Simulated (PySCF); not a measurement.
Input for PySCF:
```python
from pyscf import gto, scf

mol = gto.M(
    atom='''
Br    2.15381486   -0.76656861    0.03488864
Ge    0.00000000    0.00000000    0.00000000
Br   -1.74104207   -1.48206826   -0.00304627
Br   -0.41277279    2.24863687   -0.03184237
''',
    basis='sto-3g',
    charge=1,
    verbose=4,
    symmetry=True,
)

mf = scf.RHF(mol)
mf.kernel()
mf.analyze()
```

What does this run give for the nuclear repulsion energy, HOMO energy, HOMO-LUMO gap, total energy, number of basis functions?


```
Quantity                             Value
-------------------------  ---------------
nuclear repulsion energy      1268.7130 Eh
HOMO energy                      -15.11 eV
HOMO-LUMO gap                     11.35 eV
total energy               -9685.676236 Ha
number of basis functions               72
```
